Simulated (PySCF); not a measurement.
# Correlation energy of F³⁺ (fluorine, charge +3)

[He] 2s2 2p2, high-spin 3P determinant. All numbers are calculated (PySCF 2.14, no relativity, point nucleus, in aug-cc-pwCVQZ). Frozen: nothing; 6 electrons correlated.

```tsv
level	correlation energy (mhartree)
CCSD	-166.79
(T)	-1.68
CCSD(T)	-168.47
```

Diagnostics: T1 = 0.0033, D1 = 0.0082, largest double amplitude 0.120.

Cost of the coupled-cluster step: 22 s of wall time on 1 thread of AMD EPYC 9R45 96-Core Processor (shared host), for 6 correlated electrons.
